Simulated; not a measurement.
Reactions of `CN(C)[Si]N`.

Calculated with an electronic-structure code (gas phase, PBE0-D4/def2-TZVP geometries, no zero-point term in ΔE). CCSD(T)/CBS adds triple-zeta CCSD(T) − MP2 to the extrapolated MP2 energy (def2 sets, frozen cores). This one scheme is used for every species. Functionals use def2-TZVPP. Elements past krypton have def2 core potentials. For Ge, Zr outer-core shells are correlated without core-valence functions, which leaves a few kJ/mol of doubt a bond. Scalar relativity is left out up to krypton. One conformer a species, not always the lowest.

```
                                                                           reaction  CCSD(T)/CBS(def2) (kcal/mol)
                                `CN(C)[Si]N` + `CC(C)Cl` → `CN(C)[Si]Cl` + `CC(C)N`                          -7.9
                             `CN(C)[Si]N` + `B[SiH2]C` → `CN(C)[SiH]` + `B[SiH2]CN`                          44.4
                                      `CN(C)[Si]N` + `CBOC` → `CO[Si]N` + `CBN(C)C`                          -9.0
                                `CN(C)[Si]N` + `[SiH3]S` → `N[Si]S` + `CN(C)[SiH3]`                             ?
                      `CN(C)[Si]N` + `C=C(C)[SiH3]` → `C[Si]N(C)C` + `C=C(N)[SiH3]`                             ?
`CN(C)[Si]N` + `[NH2][Zr]([F])([F])[F]` → `CN(C)[Si]F` + `[NH2][Zr]([NH2])([F])[F]`                           6.2
              `CN(C)[Si]N` + `C[N](C)[Ge][OH]` → `CN(C)[Si]N(C)C` + `[NH2][Ge][OH]`                           4.1
                            `CN(C)[Si]N` + `O[SiH2]O` → `N[SiH]` + `CN(C)[SiH](O)O`                             ?
                  `CN(C)[Si]N` + `C[CH2][Zn][CH3]` → `CC[Si]N` + `[CH3][Zn][N](C)C`                          16.1
```

(1) Fill in the missing values. (Best estimate.)

Largest T1 diagnostic: 0.017, for `[NH2][Zr]([F])([F])[F]`.

Answers

(1) Computed: `CN(C)[Si]N` + `[SiH3]S` → `N[Si]S` + `CN(C)[SiH3]`: +1.5 kcal/mol; `CN(C)[Si]N` + `C=C(C)[SiH3]` → `C[Si]N(C)C` + `C=C(N)[SiH3]`: +26.4 kcal/mol; `CN(C)[Si]N` + `O[SiH2]O` → `N[SiH]` + `CN(C)[SiH](O)O`: +6.8 kcal/mol.

Wall times of runs on species here (5 to 19 atoms): PBE0-D4/def2-TZVPP single point (28 runs), 0.9 to 15 s each on 2 to 4 threads, plus one NVIDIA H100 GPU for 2 of the runs; PBE0-D4/def2-TZVP vibrational analysis (26 runs), 22 s to 4.2 min each on 2 to 4 threads, plus one NVIDIA H100 GPU for 3 of the runs. They ran on various AMD EPYC, Arm Neoverse and Intel Xeon processors (where recorded). Some hosts and some GPUs were shared, and the program was a development build.
